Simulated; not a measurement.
Consider the formal exchange of groups at the Si–S bond: `O[SiH2]S[SiH3]` + `C=C(F)S` → `C=C(F)[SiH3]` + `O[SiH2]SS`.

Gas-phase electronic energies from the program, PBE0-D4/def2-TZVP geometries. CCSD(T)/CBS is the MP2 limit (def2-TZVPP, def2-QZVPP) plus CCSD(T) − MP2 in def2-TZVPP, frozen cores. Functionals use def2-TZVPP. B3LYP here is the variant with VWN-RPA as its local correlation; programs differ in this. Each species was taken in one conformer, which may not be the lowest.

Is it downhill or uphill in electronic energy at CCSD(T)/CBS, and by how much? (Estimate.)

The program gave: Uphill: ΔE = +62.3 kJ/mol.

What do these levels give: PBE0-D4, B3LYP-D4, ωB97X-V, HF/def2-QZVPP, MP2/CBS(def2), CCSD/CBS(def2)? (Best estimate.)

The calculation gave: PBE0-D4 66.2, B3LYP-D4 58.6, ωB97X-V 64.6, HF/def2-QZVPP 62.4, MP2/CBS(def2) 69.5, CCSD/CBS(def2) 62.0 kJ/mol.

Largest T1 diagnostic among the species: 0.013.

From PBE to PBE0 (25 % exact exchange), in def2-TZVPP and without D4, ΔE moves by +4.5 kJ/mol.

Wall-clock times of runs on species here (7 to 10 atoms): PBE0-D4/def2-TZVPP single point (4 runs), 2.3 to 6 s each; PBE0-D4/def2-TZVP vibrational analysis (3 runs), 66 s to 2.2 min each. They ran on 2 to 4 threads of Arm Neoverse V2 (where recorded). Some hosts were shared with other jobs. The program was a development build.
